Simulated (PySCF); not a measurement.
Species: C7H14N2.
Atom-mapped SMILES: `[CH3:1][CH2:2][C@@H:3]([CH3:4])[N:5]1[CH2:6][CH2:7][CH:8]=[N:9]1`

Geometry (GFN2-xTB, Å), atoms numbered from 1 in this order:
```xyz
23
C7H14N2 angstrom
C     -2.0978   -1.6804   -0.0503
C     -1.8667   -0.3530    0.6603
C     -0.8782    0.5378   -0.0994
C     -0.7731    1.9200    0.5557
N      0.4032   -0.1281   -0.1608
C      1.3696    0.1998   -1.2163
C      2.7148   -0.2035   -0.5962
C      2.2825   -0.4935    0.8235
N      1.0272   -0.4066    0.9971
H     -2.7968   -2.2958    0.5110
H     -1.1592   -2.2197   -0.1446
H     -2.5056   -1.5171   -1.0461
H     -1.4611   -0.5378    1.6553
H     -2.8126    0.1813    0.7644
H     -1.2170    0.6493   -1.1367
H     -0.4160    1.8094    1.5768
H     -0.0759    2.5534    0.0107
H     -1.7431    2.4094    0.5695
H      1.1247   -0.3695   -2.1163
H      1.3339    1.2685   -1.4606
H      3.4665    0.5859   -0.6406
H      3.1326   -1.0983   -1.0627
H      2.9435   -0.7843    1.6164
```

Definitions: NICS(0) = −σiso at the ring centroid; NICS(1) = −σiso and NICS(1)zz = −σzz at ±1 Å along the ring normal z. Level: GIAO PBE0/pcSseg-1 (PySCF, non-relativistic, gas phase) on the GFN2-xTB geometry, one conformer.

Ring bond lengths (Å), with Mayer bond orders in brackets: N5–C6 1.468 (0.89), C6–C7 1.535 (1.04), C7–C8 1.512 (0.99), C8–N9 1.270 (1.82), N9–N5 1.344 (1.09).

Task: What do the NICS probes read (ppm)?

Result: 
```json
{"ring": "N5–C6–C7–C8–N9", "type": "5-membered ring with 2 N; formal bonds 1 double, 4 single", "NICS(0)": "-3.2", "NICS(1), two faces": "-3.2 / -2.3", "NICS(1)zz, two faces": "-2.8 / -3.4", "rms pucker (Å)": "0.05", "centre to ring atoms, mean (Å)": "1.21"}
```

Task: What can be read from them?

Result: 
- N5–C6–C7–C8–N9: mean NICS(1)zz -3.1 ppm, shielded. C6, C7 have four or more neighbours, and the NICS criterion for π rings isn't applied.

Task: At the second NICS(1) probe listed for ring N5–C6–C7–C8–N9, 1 Å off the ring, how large is the induced field along the normal in 14.1 T applied along it?

Result: NICSzz × B0 = -3.4 ppm × 14.1 T = -48 μT, against the applied field.

The run took 53 s of wall time on one thread of an Arm Neoverse V1, no GPU, on a shared host. This is the whole shielding run at PBE0/pcSseg-1, SCF included.
